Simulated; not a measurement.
Values are calculated unless marked as measured or tabulated.
Task: The mean radii <r> (bohr) of the occupied orbitals of an atom or ion are listed with their occupations. Code: a radial shooting solver on a logarithmic mesh with Libxc functionals. Model: Dirac Kohn-Sham, PBE, spin-unpolarised, spherical densities, point nucleus.

orbital  occ.      <r>
1s1/2       2  0.01479
2s1/2       2  0.06144
2p1/2       2  0.05011
2p3/2       4  0.05967
3s1/2       2   0.1598
3p1/2       2   0.1506
3p3/2       4   0.1679
3d3/2       4   0.1453
3d5/2       6   0.1505
4s1/2       2   0.3499
4p1/2       2   0.3495
4p3/2       4   0.3849
4d3/2       4   0.3850
4d5/2       6   0.3959
4f5/2       6   0.3944
4f7/2       8   0.4001
5s1/2       2   0.7501
5p1/2       2   0.7888
5p3/2       4   0.8708
5d3/2       4    1.011
5d5/2       6    1.042
6s1/2       2    1.689
6p1/2       2    1.888
6p3/2       1    2.083
7d3/2       1    5.689

Name the element and its charge. Open shells, if any, fill j = l - 1/2 first.

Result: Z = 87, francium, charge +3: Fr3+ in [Hg] 6p3 7d1. The 1s radius gives Z: for a bare nucleus <r> = (2 gamma + 1)/(2Z) with gamma = sqrt(1 - (Z/c)^2), 0.01463 bohr for Z = 87, and screening makes it slightly larger (0.01479 here). The occupations add up to 84, and the charge is Z minus that.

The run behind this took 0.21 s of wall time on one thread (processor not recorded).
